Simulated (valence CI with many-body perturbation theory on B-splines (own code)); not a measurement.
**E1 transitions of Bk⁸²⁺**

Method: valence CI with perturbative core correlation (CI+MBPT): five valence electrons over a frozen Dirac-Fock core [Ne], radial functions for each j: 11 s, 11 p, 10 d, 8 f, 5 g, 2 h, with the one-electron correlation potential Σ1 (screened to all orders), the two-electron term Σ2, the three-electron term Σ3, Breit, model QED; selected single and double excitations, second order for the rest, scaled by the run's own slope (own B-spline code, finite nucleus).

No measured spectrum was set against this ion. As an estimate, large intervals hold to a few tenths of a per cent, small ones and those within an open d or f shell to about a per cent. Among the levels kept, up to 3400 cm⁻¹ of a level comes from second order outside the variational space, and about a tenth of that is noise between levels of different J, which matters for small intervals.

Lines 201 to 250 of 596 in falling wavelength, among levels below 30834 × 10³ cm⁻¹, chosen from the strongest by gf and those to the six lowest levels. Wavelengths and rates use the calculated energies. Electric multipoles are in the length gauge, E1 and E2 with the static RPA response of the core. Weak lines are less certain than strong ones. Lines between different terms over intervals too small for the method are left out, as are lines whose strength nearly cancels. The highest levels of a list are the least certain.

Levels are named by their leading jj configuration (3d3/2^4 stands for four electrons in 3d with j = 3/2), which in mixed levels can hold well under half, so a name can repeat and another be missing. Letters in brackets count levels of one name in rising energy.

```tsv
λ vac (nm)	Upper	Lower	A (s⁻¹)	S (a.u.)
1.885	(3s^2 3p1/2 3d5/2^2) J=7/2	(3s^2 3p1/2 3p3/2 3d5/2) J=7/2 [a]	7.36e+11	1.95e-02
1.880	(3s^2 3p3/2 3d3/2 3d5/2) J=9/2 [b]	(3s^2 3p3/2^2 3d3/2) J=7/2	2.37e+12	7.78e-02
1.875	(3s^2 3p3/2 3d3/2 3d5/2) J=5/2 [d]	(3s^2 3p3/2^2 3d3/2) J=3/2 [a]	2.31e+11	4.50e-03
1.867	(3s 3p1/2^2 3d3/2 3d5/2) J=5/2 [b]	(3s 3p1/2^2 3p3/2 3d3/2) J=5/2 [a]	3.37e+11	6.49e-03
1.843	(3s^2 3p1/2 3p3/2 3d5/2) J=1/2	(3s^2 3p1/2 3p3/2^2) J=3/2	1.75e+11	1.08e-03
1.708	(3s^2 3p1/2 3p3/2^2) J=5/2	(3s^2 3p1/2^2 3d5/2) J=5/2	4.31e+08	6.36e-06
1.205	(3s^2 3p1/2 3p3/2^2) J=5/2	(3s^2 3p1/2^2 3d3/2) J=3/2	8.53e+09	4.42e-05
0.9355	(3s 3p1/2^2 3p3/2 3d3/2) J=7/2	(3s^2 3p1/2^2 3d5/2) J=5/2	8.48e+10	2.74e-04
0.9204	(3s 3p1/2^2 3p3/2 3d3/2) J=3/2 [b]	(3s^2 3p1/2^2 3d5/2) J=5/2	1.07e+10	1.65e-05
0.9166	(3s^2 3p1/2 3d3/2^2) J=5/2	(3s^2 3p1/2^2 3d5/2) J=5/2	1.38e+10	3.14e-05
0.8921	(3s 3p1/2^2 3p3/2 3d3/2) J=5/2 [b]	(3s^2 3p1/2^2 3d5/2) J=5/2	5.66e+09	1.19e-05
0.8524	(3s^2 3p1/2 3d3/2^2) J=3/2	(3s^2 3p1/2^2 3d5/2) J=5/2	1.49e+10	1.82e-05
0.7980	(3s 3p1/2 3p3/2^2 3d5/2) J=7/2 [a]	(3s^2 3p1/2 3p3/2 3d5/2) J=5/2 [b]	2.06e+12	4.14e-03
0.7868	(3s 3p1/2 3p3/2^2 3d5/2) J=7/2 [a]	(3s^2 3p1/2 3p3/2 3d5/2) J=5/2 [a]	8.35e+11	1.61e-03
0.7853	(3s 3p1/2 3p3/2^2 3d5/2) J=9/2 [b]	(3s^2 3p1/2 3p3/2 3d5/2) J=7/2 [b]	2.56e+12	6.11e-03
0.7850	(3s 3p1/2 3p3/2^2 3d3/2) J=5/2 [b]	(3s^2 3p1/2 3p3/2 3d3/2) J=3/2 [c]	2.73e+12	3.92e-03
0.7811	(3s 3p1/2 3p3/2^3) J=3/2 [a]	(3s^2 3p1/2 3p3/2^2) J=1/2	3.36e+11	3.16e-04
0.7776	(3s 3p1/2 3p3/2^2 3d3/2) J=1/2 [a]	(3s^2 3p1/2 3p3/2 3d3/2) J=1/2 [a]	5.30e+12	2.46e-03
0.7776	(3s 3p1/2 3p3/2^2 3d5/2) J=1/2 [b]	(3s^2 3p1/2 3p3/2 3d5/2) J=3/2 [b]	4.29e+12	1.99e-03
0.7775	(3s 3p1/2 3p3/2^2 3d5/2) J=9/2 [a]	(3s^2 3p1/2 3p3/2 3d5/2) J=7/2 [a]	5.87e+12	1.36e-02
0.7768	(3s 3p1/2 3p3/2^2 3d3/2) J=5/2 [a]	(3s^2 3p1/2 3p3/2 3d3/2) J=3/2 [b]	2.23e+12	3.09e-03
0.7750	(3s 3p1/2 3p3/2^2 3d3/2) J=5/2 [c]	(3s^2 3p1/2 3p3/2 3d3/2) J=3/2 [c]	1.46e+12	2.02e-03
0.7747	(3s 3p1/2 3p3/2^2 3d5/2) J=7/2 [a]	(3s^2 3p1/2 3p3/2 3d5/2) J=7/2 [a]	4.21e+12	7.74e-03
0.7741	(3s 3p1/2 3p3/2^2 3d3/2) J=7/2 [b]	(3s^2 3p1/2 3p3/2 3d3/2) J=5/2 [b]	1.68e+12	3.08e-03
0.7733	(3s 3p1/2 3p3/2^2 3d3/2) J=3/2 [a]	(3s^2 3p1/2 3p3/2 3d3/2) J=3/2 [a]	3.00e+12	2.74e-03
0.7728	(3p1/2^2 3p3/2^2 3d3/2) J=7/2	(3s 3p1/2^2 3p3/2 3d3/2) J=5/2 [b]	2.36e+12	4.29e-03
0.7727	(3s 3p1/2 3p3/2^2 3d3/2) J=3/2 [e]	(3s^2 3p1/2 3p3/2 3d3/2) J=1/2 [b]	2.93e+12	2.67e-03
0.7723	(3s 3p1/2 3p3/2^2 3d3/2) J=5/2 [a]	(3s^2 3p1/2 3p3/2 3d3/2) J=5/2 [a]	1.80e+12	2.45e-03
0.7702	(3s 3p1/2 3p3/2^3) J=3/2 [a]	(3s^2 3p1/2 3p3/2^2) J=5/2	3.16e+11	2.85e-04
0.7692	(3s 3p1/2 3p3/2^2 3d5/2) J=11/2	(3s^2 3p1/2 3p3/2 3d5/2) J=9/2	4.77e+12	1.29e-02
0.7691	(3s 3p1/2^2 3p3/2 3d3/2) J=5/2 [a]	(3s^2 3p1/2^2 3d3/2) J=3/2	8.35e+10	1.12e-04
0.7691	(3s 3p1/2 3p3/2^2 3d5/2) J=1/2 [a]	(3s^2 3p1/2 3p3/2 3d5/2) J=3/2 [a]	6.05e+12	2.71e-03
0.7682	(3s 3p1/2 3p3/2^2 3d5/2) J=9/2 [b]	(3s^2 3p1/2 3p3/2 3d5/2) J=9/2	3.36e+12	7.51e-03
0.7681	(3s 3p1/2 3p3/2^2 3d5/2) J=7/2 [b]	(3s^2 3p1/2 3p3/2 3d5/2) J=5/2 [b]	2.26e+12	4.04e-03
0.7679	(3s 3p1/2^2 3p3/2 3d3/2) J=3/2 [a]	(3s^2 3p1/2^2 3d3/2) J=3/2	6.65e+11	5.94e-04
0.7671	(3s 3p1/2^2 3p3/2 3d5/2) J=5/2	(3s^2 3p1/2^2 3d5/2) J=5/2	2.42e+12	3.23e-03
0.7669	(3s 3p1/2^2 3p3/2^2) J=5/2	(3s^2 3p1/2^2 3p3/2) J=3/2	3.58e+12	4.78e-03
0.7659	(3s 3p1/2 3p3/2^2 3d3/2) J=5/2 [a]	(3s^2 3p1/2 3p3/2 3d3/2) J=3/2 [a]	2.62e+12	3.48e-03
0.7658	(3s 3p1/2^2 3p3/2 3d3/2) J=1/2 [a]	(3s^2 3p1/2^2 3d3/2) J=3/2	9.11e+10	4.04e-05
0.7654	(3s 3p1/2 3p3/2^2 3d5/2) J=9/2 [c]	(3s^2 3p1/2 3p3/2 3d5/2) J=7/2 [b]	5.41e+12	1.20e-02
0.7645	(3s 3p1/2 3p3/2^2 3d3/2) J=7/2 [a]	(3s^2 3p1/2 3p3/2 3d3/2) J=5/2 [a]	8.04e+12	1.42e-02
0.7632	(3s 3p1/2 3p3/2^2 3d5/2) J=3/2 [b]	(3s^2 3p1/2 3p3/2 3d5/2) J=5/2 [b]	3.09e+12	2.72e-03
0.7631	(3s 3p1/2 3p3/2^2 3d3/2) J=7/2 [c]	(3s^2 3p1/2 3p3/2 3d3/2) J=5/2 [b]	1.01e+13	1.76e-02
0.7631	(3s 3p1/2 3p3/2^2 3d3/2) J=9/2	(3s^2 3p1/2 3p3/2 3d3/2) J=7/2	8.71e+12	1.91e-02
0.7630	(3s 3p1/2 3p3/2^3) J=3/2 [a]	(3s^2 3p1/2 3p3/2^2) J=3/2	1.07e+13	9.37e-03
0.7627	(3s 3p1/2^2 3p3/2 3d5/2) J=7/2 [a]	(3s^2 3p1/2^2 3d5/2) J=5/2	4.23e+11	7.40e-04
0.7627	(3s 3p1/2 3p3/2^2 3d3/2) J=5/2 [e]	(3s^2 3p1/2 3p3/2 3d3/2) J=3/2 [c]	4.30e+12	5.65e-03
0.7625	(3s 3p1/2 3p3/2^2 3d5/2) J=5/2 [d]	(3s^2 3p1/2 3p3/2 3d5/2) J=3/2 [b]	2.02e+12	2.65e-03
0.7622	(3s 3p1/2 3p3/2^2 3d5/2) J=7/2 [c]	(3s^2 3p1/2 3p3/2 3d5/2) J=5/2 [b]	5.41e+12	9.47e-03
0.7620	(3s 3p1/2 3p3/2 3d3/2^2) J=3/2 [g]	(3s^2 3p1/2 3d3/2^2) J=3/2	6.02e+12	5.26e-03
```

Cost: the calculation behind this took 3.5 min (wall time) on one thread of Intel Xeon Platinum 8259CL (Skylake/Cascade Lake). The host was shared with other jobs.
